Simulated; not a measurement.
Po LXXXIV, configuration 1s1 (the NIST ground configuration).

All-electron calculation, scalar-relativistic Kohn-Sham, r2SCAN, spin-polarised, spherical densities, finite nucleus; open shells are filled with parallel spins first (spin-orbit coupling, left out, can overturn this in heavy ions); meta-GGA in the generalised Kohn-Sham scheme; Fermi nuclear charge, rms radius 5.5628 fm. Program: a radial shooting solver on a logarithmic mesh with Libxc functionals.

Energy parts (Ry):
part                       energy
total                  -7878.6702
kinetic                 9946.1456
electron-nucleus      -17824.2402
Hartree                   62.1200
exchange-correlation     -62.6956

Orbitals (lengths in bohr, moments of r in powers of bohr; <r^-3> diverges for s and p1/2):
orbital  occ.  eigenvalue (Ry)  <r^-3>
1s up       1        -7837.783       -

The highest occupied level is 1s up at -106638 eV. The density falls to 0.001 e/bohr^3 at r = 0.11 bohr. Spin moment in Bohr magnetons: 1.

Run time: the calculation behind this needed 0.02 s (wall time) on one thread (processor not recorded).
